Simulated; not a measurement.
Results of a calculation; reference values are marked as such.
All-electron atom: Ir2+ in [Xe] 4f14 5d7. Code: a radial shooting solver on a logarithmic mesh with Libxc functionals. Model: non-relativistic Kohn-Sham, SCAN, spin-polarised, spherical densities, point nucleus; open shells are filled with parallel spins first (spin-orbit coupling, left out, can overturn this in heavy ions); meta-GGA in the generalised Kohn-Sham scheme; relativity is left out, which matters for an element this heavy.

Radial electron density D(r) = 4 pi r^2 rho(r):

r (bohr),D(r) (e/bohr),spin D(r)
0.001774,9.847,-0.0000869
0.002048,12.59,-0.000111
0.002366,15.99,-0.000141
0.002732,20.16,-0.000178
0.003155,25.20,-0.000222
0.003644,31.18,-0.000275
0.004208,38.14,-0.000336
0.00486,46.04,-0.000407
0.005613,54.74,-0.000485
0.006482,63.96,-0.000568
0.007486,73.26,-0.000656
0.008645,82.07,-0.000743
0.009905,89.30,-0.000824
0.01144,95.10,-0.000903
0.01321,98.40,-0.000972
0.01526,98.97,-0.00102
0.01762,97.11,-0.00103
0.02035,93.89,-0.000923
0.0235,91.07,-0.000518
0.02714,90.78,0.000555
0.03134,94.77,0.00303
0.0362,103.6,0.00817
0.04181,116.0,0.0179
0.04828,128.5,0.0346
0.05576,136.7,0.0609
0.06388,137.4,0.0956
0.07378,130.7,0.141
0.0852,120.3,0.187
0.0984,113.0,0.222
0.1136,113.8,0.227
0.1312,121.4,0.189
0.1516,127.9,0.111
0.175,124.0,0.0225
0.2022,107.3,-0.0220
0.2335,85.94,0.0316
0.2696,72.62,0.183
0.3114,72.95,0.366
0.3596,80.73,0.469
0.412,83.89,0.408
0.4758,75.50,0.200
0.5495,57.79,-0.00322
0.6346,39.40,0.0107
0.7329,26.94,0.339
0.8464,20.96,0.960
0.9775,18.42,1.68
1.129,16.26,2.24
1.304,13.13,2.41
1.506,9.438,2.19
1.739,6.090,1.69
2.008,3.581,1.15
2.301,1.994,0.702
2.657,0.9714,0.355
3.069,0.4193,0.151
3.544,0.1554,0.0526
4.093,0.04766,0.0145
4.727,0.01167,0.00301
5.459,0.002201,0.000444

D(r) has 4 maxima, at r = 0.0147, 0.0604, 0.156, 0.402 bohr, and minima at 0.0257, 0.104, 0.287 bohr, inside which lie 1.94, 11.40, 30.34 electrons.

The run behind this needed 0.29 s of wall time on one thread (processor not recorded).
